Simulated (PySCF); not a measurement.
Ions at one geometry of [Pb(OCH3)2]2+

PySCF 2.14.0, RKS PBE0, Pb def2-SVP with ECP60, O def2-SVP, C def2-SVP, H def2-SVP; non-relativistic Hamiltonian with scalar-relativistic core potentials where named; density fitting; no spin-orbit coupling; singlets restricted, open shells unrestricted. The geometry is relaxed for charge +2, singlet, vacuum:

```xyz
11

Pb    0.0000    0.0000   -0.2856
O     1.7164    0.0750    1.1176
C     3.0432   -0.0194    1.1872
H     3.6014    0.8425    0.7349
H     3.2692    0.2881    2.2784
H     3.4758   -1.0212    1.0285
O    -1.7164   -0.0750    1.1176
C    -3.0432    0.0194    1.1872
H    -3.6014   -0.8425    0.7349
H    -3.2692   -0.2881    2.2784
H    -3.4758    1.0212    1.0285
```

Energies count from the relaxed state; an electron taken off or put on is at rest in vacuum. Charges and spins are Mulliken's.

```csv
state,energy (eV),spin squared,charge on Pb1 (e),spin on Pb1 (e),dipole about the centre of mass (D)
"charge +2, singlet, vacuum",0.00,0.00,1.41,0.00,3.47
"charge +3, doublet, vacuum",19.03,0.78,1.63,-0.01,7.84
```

Question: What does the state charge +1, doublet, vacuum give?

Answer: energy (eV) -14.06, spin squared 0.78, charge on Pb1 (e) 1.15, spin on Pb1 (e) -0.08, dipole about the centre of mass (D) 0.57.

With an electron taken off (doublet) the charges change, summed by element, by Pb +0.22 e, O +0.19 e, C +0.06 e, H +0.53 e. The vertical ionisation energy is 19.03 eV, against −ε(HOMO) = 17.20 eV of the relaxed state. The level lies 1.8 eV too high, as is usual for semilocal functionals and global hybrids, which keep a self-interaction error.

With an electron put on (doublet) the charges change, summed by element, by Pb -0.26 e, O -0.18 e, C -0.00 e, H -0.56 e. The vertical electron affinity is 14.06 eV, against −ε(LUMO) = 15.81 eV of the relaxed state.

Open shells may have lower solutions than those found.

The gap of the closed shell is small, and it wasn't tested for a lower spin-broken solution at this geometry.

Run times: 4 timed runs behind this (inputs of 11 atoms) took 4.6 s to 3 min of wall time each, on 2 threads of Arm Neoverse V2. The hosts were shared, so the times are rough.
